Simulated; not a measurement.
Starting geometry of a relaxation: Trisilylamine (intended: SMILES [SiH3]N([SiH3])[SiH3]), reference geometry (rough xTB geometry).

```xyz
13

Si     0.2923     1.6477     0.4649
N      0.0269     0.0345    -0.1442
Si    -1.6049    -0.5060    -0.4441
Si     1.3155    -1.1374    -0.0433
H     -0.6641     2.5291    -0.1999
H      0.0971     1.6993     1.9168
H      1.6657     2.0192     0.1331
H     -2.3371     0.6148    -1.0296
H     -1.5286    -1.6262    -1.3780
H     -2.2475    -0.9312     0.8047
H      1.3731    -1.7304     1.2977
H      1.0462    -2.1718    -1.0390
H      2.5657    -0.4417    -0.3392
```
Charge 0, spin multiplicity 1.

Method: PBE0/def2-TZVP, restricted.

After 20 energy evaluations the energy has fallen by 11.31 kJ/mol and the intended bonds are there. The end point (C3h): minimum.

Final geometry:
Distances (Å): Si1–N2 1.737, Si1–H5 1.488, Si1–H6 1.487, Si1–H7 1.487, N2–Si3 1.737, N2–Si4 1.737, Si3–H8 1.487, Si3–H9 1.488, Si3–H10 1.487, Si4–H11 1.487, Si4–H12 1.487, Si4–H13 1.488; angles (°): N2–Si1–H5 107.3, N2–Si1–H6 111.5, N2–Si1–H7 111.5, H5–Si1–H6 109.2, H5–Si1–H7 109.2, H6–Si1–H7 108.2, Si1–N2–Si3 120.0, Si1–N2–Si4 120.0, Si3–N2–Si4 120.0, N2–Si3–H8 111.5, N2–Si3–H9 107.3, N2–Si3–H10 111.5, H8–Si3–H9 109.2, H8–Si3–H10 108.2, H9–Si3–H10 109.2, N2–Si4–H11 111.5, N2–Si4–H12 111.5, N2–Si4–H13 107.3, H11–Si4–H12 108.2, H11–Si4–H13 109.2, H12–Si4–H13 109.2.

Bonds are judged by distance (1.2 times the sum of covalent radii, 1.32 for bridging hydrogen, 1.5 where pieces are held stiffly; atoms across a flat four-ring of two O, N, S or halogen bridges, and doubly bridged s-block atoms, are not joined).

The first relaxation and Hessian took about 11 core-minutes (a rough figure).
